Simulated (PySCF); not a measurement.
**Radial density of Rn⁸⁴⁺ (radon, charge +84)**

BP86, 1s2, closed-shell 1S. All numbers are calculated (PySCF 2.14, the non-relativistic Hamiltonian (point nucleus), in an uncontracted even-tempered set (15 s from 290 bohr⁻², ratio 2.2; 7 p from 440 bohr⁻², ratio 2.4; 4 d from 1300 bohr⁻², ratio 2.4; 3 f from 2000 bohr⁻², ratio 2.4; 3 g from 3000 bohr⁻², ratio 2.4)).

```json
{"r (bohr)": "0.000302", "4πr²ρ (e/bohr)": "0.4365"}
{"r (bohr)": "0.000507", "4πr²ρ (e/bohr)": "1.192"}
{"r (bohr)": "0.000854", "4πr²ρ (e/bohr)": "3.177"}
{"r (bohr)": "0.00144", "4πr²ρ (e/bohr)": "8.134"}
{"r (bohr)": "0.00241", "4πr²ρ (e/bohr)": "19.44"}
{"r (bohr)": "0.00406", "4πr²ρ (e/bohr)": "41.45"}
{"r (bohr)": "0.00683", "4πr²ρ (e/bohr)": "72.85"}
{"r (bohr)": "0.0115", "4πr²ρ (e/bohr)": "92.63"}
{"r (bohr)": "0.0193", "4πr²ρ (e/bohr)": "68.41"}
{"r (bohr)": "0.0325", "4πr²ρ (e/bohr)": "20.29"}
{"r (bohr)": "0.0547", "4πr²ρ (e/bohr)": "1.300"}
{"r (bohr)": "0.0920", "4πr²ρ (e/bohr)": "0.006057"}
```

A non-relativistic calculation at this Z misses sizeable relativistic shifts.
